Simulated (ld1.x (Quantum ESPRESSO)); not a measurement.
PBE TM semilocal dataset for Ga (Z = 31), scalar-relativistic all-electron reference.

Input for ld1.x (Quantum ESPRESSO) 7.5:

```
&input
   title='Ga', zed=31., rel=1, dft='PBE', iswitch=3,
   config='[Ar] 3d10 4s2 4p1',
   nld=3, rlderiv=1.30, eminld=-13.0, emaxld=5.0, deld=0.04
 /
 &inputp
   pseudotype=1, tm=.true., lloc=2,
   nlcc=.true., rcore=0.60,
   file_pseudopw='Ga.pp', file_wfcaegen='ae.wfc', file_wfcncgen='nc.wfc'
 /
3
3S  1  0   2.00   0.00  0.70  0.70  0.0
3P  2  1   6.00   0.00  0.90  0.90  0.0
3D  3  2  10.00   0.00  1.20  1.20  0.0
 &test
   configts(1)='3s2 3p6 3d10 4s2 4p1'
 /
```

Command:

```bash
ld1.x < Ga.in > Ga.out
```

Resulting log (shortened: banner, matrices, multipoles, cross overlaps and the repeated all-electron block are left out):

```
Program LD1 v.7.5
     --------------------------- All-electron run ----------------------------

     Ga
     scalar relativistic calculation

     atomic number is 31.00
     dft =PBE   lsd =0 sic =0 latt =0  beta=0.20 tr2=1.0E-14
     Exchange-correlation= PBE
                           (   1   4   3   4   0   0   0)
     mesh =1205 r(mesh) = 101.09016 a.u. xmin = -7.00 dx = 0.01250
     1 Ry =  13.60569312 eV, c = 137.03599908

     n l     nl                  e(Ry)          e(Ha)          e(eV)
     1 0     1S 1( 2.00)      -751.8885      -375.9443    -10229.9645
     2 0     2S 1( 2.00)       -92.7792       -46.3896     -1262.3250
     2 1     2P 1( 6.00)       -80.7630       -40.3815     -1098.8366
     3 0     3S 1( 2.00)       -10.8870        -5.4435      -148.1258
     3 1     3P 1( 6.00)        -7.2660        -3.6330       -98.8592
     3 2     3D 1(10.00)        -1.4078        -0.7039       -19.1544
     4 0     4S 1( 2.00)        -0.6577        -0.3288        -8.9483
     4 1     4P 1( 1.00)        -0.1896        -0.0948        -2.5791

     final scf error:  1.8E-15 reached in  28 iterations

     Etot =   -3887.879138 Ry,   -1943.939569 Ha,  -52897.290452 eV

     Ekin =    3953.977613 Ry,    1976.988806 Ha,   53796.606016 eV
     Encl =   -9369.232565 Ry,   -4684.616282 Ha, -127474.903072 eV
     Eh   =    1678.315257 Ry,     839.157629 Ha,   22834.642352 eV
     Exc  =    -150.939443 Ry,     -75.469722 Ha,   -2053.635748 eV

     normalization and overlap integrals

     s(1S/1S) =  1.000000  <r> =   0.0486  <r2> =    0.0032  r(max) =   0.0319
     s(2S/2S) =  1.000000  <r> =   0.2178  <r2> =    0.0560  r(max) =   0.1833
     s(2P/2P) =  1.000000  <r> =   0.1907  <r2> =    0.0446  r(max) =   0.1464
     s(3S/3S) =  1.000000  <r> =   0.6518  <r2> =    0.4906  r(max) =   0.5647
     s(3P/3P) =  1.000000  <r> =   0.6791  <r2> =    0.5442  r(max) =   0.5647
     s(3D/3D) =  1.000000  <r> =   0.8106  <r2> =    0.8629  r(max) =   0.5305
     s(4S/4S) =  1.000000  <r> =   2.3423  <r2> =    6.3902  r(max) =   1.8984
     s(4P/4P) =  1.000000  <r> =   3.4262  <r2> =   14.2371  r(max) =   2.5307

     ------------------------ End of All-electron run ------------------------

     --------------------- Generating NC pseudopotential ---------------------

      Generating local pot.: lloc=2, matching radius rcloc =   1.2000

      Computing core charge for nlcc:

       r > 0.60 : true rho core
       r < 0.60 : rho core = a sin(br)/r    a=   1.55  b=   4.64

      Integrated core pseudo-charge :   3.16

      Wfc   3S  rcut= 0.698  Using Troullier-Martins method

      Wfc   3P  rcut= 0.897  Using Troullier-Martins method

     ------------------- End of pseudopotential generation -------------------

     Computing logarithmic derivative in   1.29665
     Computing logarithmic derivative in   1.29665
     Computing the partial wave expansion
     R is outside the sphere for l=    0 j= 0.00
     R is outside the sphere for l=    1 j= 0.00
       no projector for channel:   2

     ---------------------- Testing the pseudopotential ----------------------

     Ga
     scalar relativistic calculation

     atomic number is 31.00   valence charge is 21.00
     dft =PBE   lsd =0 sic =0 latt =0  beta=0.20 tr2=1.0E-14
     mesh =1205 r(mesh) = 101.09016 xmin = -7.00 dx = 0.01250

     n l     nl             e AE (Ry)        e PS (Ry)    De AE-PS (Ry)
     1 0     3S   1( 2.00)      -10.88704      -10.88741        0.00037
     2 1     3P   1( 6.00)       -7.26602       -7.26610        0.00009
     3 2     3D   1(10.00)       -1.40782       -1.40784        0.00001
     2 0     4S   1( 2.00)       -0.65769       -0.66643        0.00874  !
     3 1     4P   1( 1.00)       -0.18956       -0.19158        0.00202

     eps = 2.7E-15  iter = 22

     Etot =   -3887.879138 Ry,   -1943.939569 Ha,  -52897.290452 eV
     Etotps =  -510.730394 Ry,    -255.365197 Ha,   -6948.841014 eV

     Ekin =     289.313012 Ry,     144.656506 Ha,    3936.304060 eV
     Encl =   -1261.128903 Ry,    -630.564452 Ha,  -17158.532849 eV
     Ehrt =     441.251753 Ry,     220.625877 Ha,    6003.535941 eV
     Ecxc =     -47.792658 Ry,     -23.896329 Ha,    -650.252239 eV
     (Ecc =      -1.506478 Ry,      -0.753239 Ha,     -20.496679 eV)
     Epseu=      67.626402 Ry,      33.813201 Ha,     920.104073 eV

     ---------------------- End of pseudopotential test ----------------------
```

ld1.x takes every shell without a wave as core, so the model core holds the 4p, 4s electrons as well and exchange and correlation see them twice. This cancels in the reference configuration, but the file is broken for other ones, and its errors say nothing about a proper core correction.

Generation and configuration tests took about 2.2 s on one core of a shared server CPU.

Transferability test of the new file with ld1.x, input:

```
&input
   title='Ga', zed=31., rel=1, dft='PBE', iswitch=2,
   config='[Ar] 3d10 4s2 4p1'
 /
 &test
   file_pseudo='Ga.pp', nconf=8,
   configts(1)='3s2 3p6 3d10 4s2 4p1',
   configts(2)='3s2 3p6 3d10 4s2 4p0',
   configts(3)='3s2 3p6 3d10 4s1 4p0',
   configts(4)='3s2 3p6 3d10 4s0 4p0',
   configts(5)='3s2 3p6 3d10 4s1 4p1',
   configts(6)='3s2 3p6 3d10 4s0 4p3',
   configts(7)='3s2 3p6 3d10 4s1 4p2',
   configts(8)='3s1 3p6 3d10 4s2 4p1'
 /
```

```bash
ld1.x < Ga.test.in > Ga.test.out
```

Pseudopotential blocks of its output, shortened (energy terms left out):

```
     ---------------------- Testing the pseudopotential ----------------------

     n l     nl             e AE (Ry)        e PS (Ry)    De AE-PS (Ry)
     1 0     3S   1( 2.00)      -10.88704      -10.88741        0.00037
     2 1     3P   1( 6.00)       -7.26602       -7.26610        0.00009
     3 2     3D   1(10.00)       -1.40782       -1.40784        0.00001
     2 0     4S   1( 2.00)       -0.65769       -0.66643        0.00874  !
     3 1     4P   1( 1.00)       -0.18956       -0.19158        0.00202

     eps = 5.0E-15  iter = 23

     Etot =   -3887.879138 Ry,   -1943.939569 Ha,  -52897.290452 eV
     Etotps =  -510.730390 Ry,    -255.365195 Ha,   -6948.840960 eV

     ---------------------- End of pseudopotential test ----------------------

          ---------------------- Testing the pseudopotential ----------------------

     n l     nl             e AE (Ry)        e PS (Ry)    De AE-PS (Ry)
     1 0     3S   1( 2.00)      -11.49565      -11.51038        0.01473  !
     2 1     3P   1( 6.00)       -7.87490       -7.88919        0.01429  !
     3 2     3D   1(10.00)       -2.01549       -2.02965        0.01417  !
     2 0     4S   1( 2.00)       -1.20034       -1.23177        0.03143  !
     3 1     4P   1( 0.00)       -0.66647       -0.69555        0.02908  !

     eps = 7.8E-15  iter = 15

     Etot =   -3887.461073 Ry,   -1943.730537 Ha,  -52891.602393 eV
     Etotps =  -510.297829 Ry,    -255.148914 Ha,   -6942.955661 eV
     dEtot_ae =       0.418065 Ry
     dEtot_ps =       0.432562 Ry,   Delta E=      -0.014497 Ry

     ---------------------- End of pseudopotential test ----------------------

          ---------------------- Testing the pseudopotential ----------------------

     n l     nl             e AE (Ry)        e PS (Ry)    De AE-PS (Ry)
     1 0     3S   1( 2.00)      -12.38148      -12.41073        0.02925  !
     2 1     3P   1( 6.00)       -8.76072       -8.78932        0.02860  !
     3 2     3D   1(10.00)       -2.89274       -2.92232        0.02958  !
     2 0     4S   1( 1.00)       -1.91606       -1.97727        0.06121  !
     3 1     4P   1( 0.00)       -1.30377       -1.36478        0.06102  !

     eps = 3.2E-15  iter = 24

     Etot =   -3885.908206 Ry,   -1942.954103 Ha,  -52870.474558 eV
     Etotps =  -508.698895 Ry,    -254.349447 Ha,   -6921.201052 eV
     dEtot_ae =       1.970932 Ry
     dEtot_ps =       2.031496 Ry,   Delta E=      -0.060564 Ry

     ---------------------- End of pseudopotential test ----------------------

          ---------------------- Testing the pseudopotential ----------------------

     n l     nl             e AE (Ry)        e PS (Ry)    De AE-PS (Ry)
     1 0     3S   1( 2.00)      -13.35950      -13.40206        0.04256  !
     2 1     3P   1( 6.00)       -9.73803       -9.77992        0.04188  !
     3 2     3D   1(10.00)       -3.85756       -3.90220        0.04463  !
     2 0     4S   1( 0.00)       -2.68834       -2.78151        0.09318  !
     3 1     4P   1( 0.00)       -1.99942       -2.10210        0.10268  !

     eps = 5.5E-15  iter = 19

     Etot =   -3883.609747 Ry,   -1941.804873 Ha,  -52839.202424 eV
     Etotps =  -506.323742 Ry,    -253.161871 Ha,   -6888.885450 eV
     dEtot_ae =       4.269391 Ry
     dEtot_ps =       4.406649 Ry,   Delta E=      -0.137257 Ry

     ---------------------- End of pseudopotential test ----------------------

          ---------------------- Testing the pseudopotential ----------------------

     n l     nl             e AE (Ry)        e PS (Ry)    De AE-PS (Ry)
     1 0     3S   1( 2.00)      -11.63431      -11.64768        0.01336  !
     2 1     3P   1( 6.00)       -8.01339       -8.02633        0.01294  !
     3 2     3D   1(10.00)       -2.14975       -2.16316        0.01342  !
     2 0     4S   1( 1.00)       -1.28054       -1.31030        0.02976  !
     3 1     4P   1( 1.00)       -0.73071       -0.75484        0.02412  !

     eps = 4.3E-15  iter = 25

     Etot =   -3886.919219 Ry,   -1943.459609 Ha,  -52884.230082 eV
     Etotps =  -509.751784 Ry,    -254.875892 Ha,   -6935.526342 eV
     dEtot_ae =       0.959919 Ry
     dEtot_ps =       0.978606 Ry,   Delta E=      -0.018687 Ry

     ---------------------- End of pseudopotential test ----------------------

          ---------------------- Testing the pseudopotential ----------------------

     n l     nl             e AE (Ry)        e PS (Ry)    De AE-PS (Ry)
     1 0     3S   1( 2.00)      -11.15834      -11.15492       -0.00343
     2 1     3P   1( 6.00)       -7.53707       -7.53334       -0.00372
     3 2     3D   1(10.00)       -1.67078       -1.66822       -0.00256
     2 0     4S   1( 0.00)       -0.80735       -0.81536        0.00801  !
     3 1     4P   1( 3.00)       -0.29537       -0.29100       -0.00437

     eps = 4.0E-15  iter = 27

     Etot =   -3886.896388 Ry,   -1943.448194 Ha,  -52883.919460 eV
     Etotps =  -509.728184 Ry,    -254.864092 Ha,   -6935.205241 eV
     dEtot_ae =       0.982750 Ry
     dEtot_ps =       1.002207 Ry,   Delta E=      -0.019457 Ry

     ---------------------- End of pseudopotential test ----------------------

          ---------------------- Testing the pseudopotential ----------------------

     n l     nl             e AE (Ry)        e PS (Ry)    De AE-PS (Ry)
     1 0     3S   1( 2.00)      -11.02932      -11.02790       -0.00142
     2 1     3P   1( 6.00)       -7.40821       -7.40649       -0.00172
     3 2     3D   1(10.00)       -1.54605       -1.54487       -0.00118
     2 0     4S   1( 1.00)       -0.73819       -0.74659        0.00840  !
     3 1     4P   1( 2.00)       -0.24611       -0.24475       -0.00135

     eps = 7.6E-15  iter = 22

     Etot =   -3887.398627 Ry,   -1943.699314 Ha,  -52890.752772 eV
     Etotps =  -510.241575 Ry,    -255.120788 Ha,   -6942.190289 eV
     dEtot_ae =       0.480511 Ry
     dEtot_ps =       0.488815 Ry,   Delta E=      -0.008305 Ry

     ---------------------- End of pseudopotential test ----------------------

          ---------------------- Testing the pseudopotential ----------------------

     n l     nl             e AE (Ry)        e PS (Ry)    De AE-PS (Ry)
     1 0     3S   1( 1.00)      -12.34532      -12.38182        0.03650  !
     2 1     3P   1( 6.00)       -8.70792       -8.74215        0.03423  !
     3 2     3D   1(10.00)       -2.78038       -2.80086        0.02048  !
     2 0     4S   1( 2.00)       -1.42685       -1.44750        0.02065  !
     3 1     4P   1( 1.00)       -0.81928       -0.83351        0.01423  !

     eps = 7.3E-15  iter = 23

     Etot =   -3876.289000 Ry,   -1938.144500 Ha,  -52739.598585 eV
     Etotps =  -499.119297 Ry,    -249.559649 Ha,   -6790.863990 eV
     dEtot_ae =      11.590138 Ry
     dEtot_ps =      11.611093 Ry,   Delta E=      -0.020955 Ry

     ---------------------- End of pseudopotential test ----------------------
```
